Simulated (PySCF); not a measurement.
Mayer bond orders and bond lengths

Species: C5H2ClNP2.
SMILES with atom numbers: `[N:1]#[C:2][c:3]1[cH:4][p:5][c:6]([Cl:7])[cH:8][p:9]1` (hydrogens: H10 on C4; H11 on C8)

Bond orders from the PBE0/pcSseg-1 density (PySCF). Geometry: GFN2-xTB; no solvent, vibrations or thermal averaging.

Task: How far do the computed orders between heavy atoms stray from the drawn ones?

Result: The largest departure is 0.314, at P5–C6 (drawn aromatic, 1.186), counting aromatic bonds as 1.5. The bonds drawn aromatic range from 1.19 to 1.44.

Task: Set the Mayer orders of the bonds beside their lengths.

Result: 
| bond | drawn as | length (Å) | Mayer order |
| --- | --- | --- | --- |
| N1–C2 | triple | 1.147 | 3.009 |
| C2–C3 | single | 1.415 | 1.056 |
| C3–C4 | aromatic | 1.385 | 1.408 |
| C4–P5 | aromatic | 1.732 | 1.336 |
| P5–C6 | aromatic | 1.753 | 1.186 |
| C6–Cl7 | single | 1.742 | 1.070 |
| C6–C8 | aromatic | 1.370 | 1.442 |
| C8–P9 | aromatic | 1.738 | 1.297 |
| P9–C3 | aromatic | 1.755 | 1.239 |
| C4–H10 | single | 1.087 | 0.933 |
| C8–H11 | single | 1.085 | 0.927 |

By pair of heavy elements: C–C: lowest C2–C3 (1.056, 1.415 Å), highest C6–C8 (1.442, 1.370 Å). C–P: lowest P5–C6 (1.186, 1.753 Å), highest C4–P5 (1.336, 1.732 Å).

Task: Sum the orders of all bonds at each heavy atom with more than one neighbour and set the sums beside the valence in the SMILES.

Result: C2 4.065 (drawn 4), C3 3.703 (drawn 4), C4 3.677 (drawn 4), P5 2.522 (drawn 3), C6 3.698 (drawn 4), C8 3.666 (drawn 4), P9 2.536 (drawn 3). Orders between atoms that aren't bonded are not in these sums.

For a closed shell the Mayer order of atoms A and B is Σ (PS)μν (PS)νμ over the basis functions μ on A and ν on B, with P the density and S the overlap matrix.

Timing: the PBE0/pcSseg-1 NMR shielding run behind this (11 atoms in its input) took 72 s (wall time) on one thread (processor not recorded).
